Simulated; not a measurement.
U3+, 89 electrons, occupied as [Rn] 5f3.

Calculated with a radial shooting solver on a logarithmic mesh with Libxc functionals: scalar-relativistic Kohn-Sham, LDA (Slater exchange, Perdew-Wang correlation), spin-unpolarised, spherical densities, finite nucleus; Fermi nuclear charge, rms radius 5.8571 fm.

Energy parts (hartree):
| part | energy |
|---|---|
| total | -27946.1267 |
| kinetic | 32808.6208 |
| electron-nucleus | -70631.7422 |
| Hartree | 10334.2179 |
| exchange-correlation | -457.2231 |

Orbitals (lengths in bohr, moments of r in powers of bohr; <r^-3> diverges for s and p1/2):
| orbital | occ. | eigenvalue (hartree) | <r^2> | <r^-3> |
|---|---|---|---|---|
| 1s | 2 | -4257.668 | 0.0002623 | - |
| 2s | 2 | -796.9265 | 0.003918 | - |
| 2p | 6 | -663.0467 | 0.003498 | 47450 |
| 3s | 2 | -201.8416 | 0.02509 | - |
| 3p | 6 | -164.6542 | 0.02687 | 11510 |
| 3d | 10 | -132.2067 | 0.02237 | 1280 |
| 4s | 2 | -52.02310 | 0.1159 | - |
| 4p | 6 | -39.86465 | 0.1353 | 3026 |
| 4d | 10 | -27.58039 | 0.1476 | 306.7 |
| 4f | 14 | -14.54968 | 0.1473 | 68.47 |
| 5s | 2 | -12.22321 | 0.4971 | - |
| 5p | 6 | -8.45022 | 0.6332 | 719.4 |
| 5d | 10 | -4.47519 | 0.8864 | 59.12 |
| 6s | 2 | -2.59812 | 2.391 | - |
| 6p | 6 | -1.68106 | 3.557 | 120.0 |
| 5f | 3 | -0.95441 | 2.409 | 5.723 |

The highest occupied level is 5f at -25.971 eV. Summed over all electrons, <r^2> = 52.05 bohr^2, which gives a Langevin (diamagnetic) susceptibility term of -41.2 x 10^-6 cm^3/mol. For comparison, the ionisation energy in NIST's Atomic Spectra Database is 37 eV (measured). In exact Kohn-Sham theory the highest level is minus the ionisation energy, but local and semilocal functionals leave it too shallow, through self-interaction and a potential that decays too fast; potentials with the right tail come closer. The electron density at the nucleus is 6.736e+06 e/bohr^3 (large components only).

Beside tabulated values, note that spin-unpolarised runs miss the spin-polarisation part of the exchange energy of open shells, and scalar-relativistic runs lack spin-orbit coupling.

Time and hardware: the run behind this took 0.18 s of wall time on one thread (processor not recorded).
